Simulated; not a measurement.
Problem. Lr10+, 93 electrons, occupied as [Rn] 5f6 6d1 (not the ground configuration). Method: Dirac Kohn-Sham, BLYP, spin-unpolarised, spherical densities, point nucleus; open shells are shared between the two j in proportion to 2j + 1; computed with a radial shooting solver on a logarithmic mesh with Libxc functionals. Some entries of the table are withheld. Estimate them.

| orbital | occ. | eigenvalue (eV) | <1/r> (bohr^-1) | r(max) (bohr) |
|---|---|---|---|---|
| 1s1/2 | 2 | -154053.3 | 154.8 | 0.006450 |
| 2s1/2 | 2 | -30252.76 | 40.21 | 0.04032 |
| 2p1/2 | 2 | -29253.62 | 39.97 | 0.02769 |
| 2p3/2 | 4 | -22406.87 | 26.01 | 0.03820 |
| 3s1/2 | 2 | -8046.939 | (1) | 0.1149 |
| 3p1/2 | 2 | -7598.361 | 14.19 | 0.1056 |
| 3p3/2 | 4 | -5974.274 | 10.47 | 0.1262 |
| 3d3/2 | 4 | -5307.746 | 10.38 | 0.09608 |
| 3d5/2 | 6 | -5004.383 | 9.734 | 0.1013 |
| 4s1/2 | 2 | -2322.785 | 6.135 | 0.2544 |
| 4p1/2 | 2 | -2115.405 | 6.005 | 0.2496 |
| 4p3/2 | 4 | -1667.966 | 4.735 | 0.2881 |
| 4d3/2 | 4 | -1352.660 | 4.565 | 0.2744 |
| 4d5/2 | 6 | -1274.913 | 4.337 | 0.2848 |
| 4f5/2 | 6 | (2) | 4.109 | 0.2361 |
| 4f7/2 | 8 | (3) | 4.024 | 0.2405 |
| 5s1/2 | 2 | -690.9387 | 2.814 | 0.5134 |
| 5p1/2 | 2 | -603.7183 | 2.698 | 0.5225 |
| 5p3/2 | 4 | -481.9011 | 2.219 | 0.5963 |
| 5d3/2 | 4 | -355.7849 | 2.022 | 0.6239 |
| 5d5/2 | 6 | -337.2357 | 1.934 | 0.6456 |
| 6s1/2 | 2 | -234.5186 | 1.307 | 1.016 |
| 6p1/2 | 2 | (4) | 1.216 | 1.071 |
| 5f5/2 | 2.57143 | -190.7603 | 1.584 | 0.7154 |
| 5f7/2 | 3.42857 | -187.0429 | 1.554 | 0.7272 |
| 6p3/2 | 4 | (5) | 1.031 | 1.222 |
| 6d3/2 | 0.4 | -131.7931 | 0.8827 | 1.390 |
| 6d5/2 | 0.6 | -127.8517 | 0.8530 | 1.435 |

Solution. 
(1) 3s1/2 <1/r> (bohr^-1): 14.34
(2) 4f5/2 eigenvalue (eV): -859.9636
(3) 4f7/2 eigenvalue (eV): -837.9390
(4) 6p1/2 eigenvalue (eV): -203.1027
(5) 6p3/2 eigenvalue (eV): -173.5418

The calculation behind this took 0.28 s (wall time) on one thread (processor not recorded).
